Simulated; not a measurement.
`CSC#C[SeH]` + H₂ → `C#CSC` + H₂Se at 600 K and 1 bar (hydrogenolysis of a C–Se bond).

Calculated with an electronic-structure code (gas phase, PBE0-D4/def2-TZVP geometries, no zero-point term in ΔE). CBS: MP2 limit from def2 TZ/QZ plus the TZ coupled-cluster correction, frozen cores. This one scheme is used for every species. For Se outer-core shells are correlated without core-valence functions, which leaves a few kJ/mol of doubt a bond. Scalar relativity is left out up to krypton. Each species was taken in one conformer, which may not be the lowest.

| species | CCSD(T)/CBS energy (Eh) | H − E (kJ/mol) | S (J/(mol·K)) |
| --- | --- | --- | --- |
| `CSC#C[SeH]` | -2914.96388 | 206.4 | 444.6 |
| H₂ | -1.17544 | 43.9 | 150.8 |
| `C#CSC` | -514.26192 | 196.8 | 369.8 |
| H₂Se | -2401.89790 | 57.0 | 244.8 |

H − E and S are ideal-gas, rigid-rotor, harmonic terms from PBE0-D4/def2-TZVP, for one conformer and one mirror image of each species. For small species the MP2-based limit differs from directly extrapolated CCSD(T) by up to some mEh (0.8 for H₂); such offsets cancel only in part. 1 Eh = 2625.50 kJ/mol, R = 8.31446 J/(mol·K).

**Question.** By hand: ΔE, ΔH, ΔS and ΔG.

**Answer.** ΔE = (-514.26192) + (-2401.89790) − (-2914.96388) − (-1.17544) = -0.02050 Eh = -53.8 kJ/mol. Δ(H − E) = 196.8 + 57.0 − 206.4 − 43.9 = 3.5, so ΔH = -50.3 kJ/mol. ΔS = 369.8 + 244.8 − 444.6 − 150.8 = 19.2 J/(mol·K). ΔG = -50.3 − 600 × (19.2)/1000 = -61.8 kJ/mol.

**Question.** By hand: the equilibrium constant, and the temperature at which ΔG would vanish if ΔH and ΔS stayed fixed.

**Answer.** log₁₀ K = −ΔG/(RT ln 10) = 5.4. ΔH and −TΔS have one sign here, so there is no such temperature.

ΔH outweighs TΔS. A doubt of 5 kJ/mol in ΔE shifts log₁₀ K by 0.4 here. Other conformers and mirror images would add mixing entropy, several J/(mol·K) or more a flexible species. These are equilibria of isolated gas molecules and say nothing of rates. Largest T1 diagnostic: 0.012 (customary marks: 0.02 for closed shells, 0.045 for open ones).

Wall-clock times of runs on species here (2 to 9 atoms): PBE0-D4/def2-TZVP relaxation (4 runs), 0.15 to 37 s each; PBE0-D4/def2-TZVP vibrational analysis (4 runs), 0.15 s to 2.4 min each. They ran on 2 to 4 threads of AMD EPYC 7R13 or Arm Neoverse V1 (where recorded). Some hosts were shared with other jobs. The program was a development build.
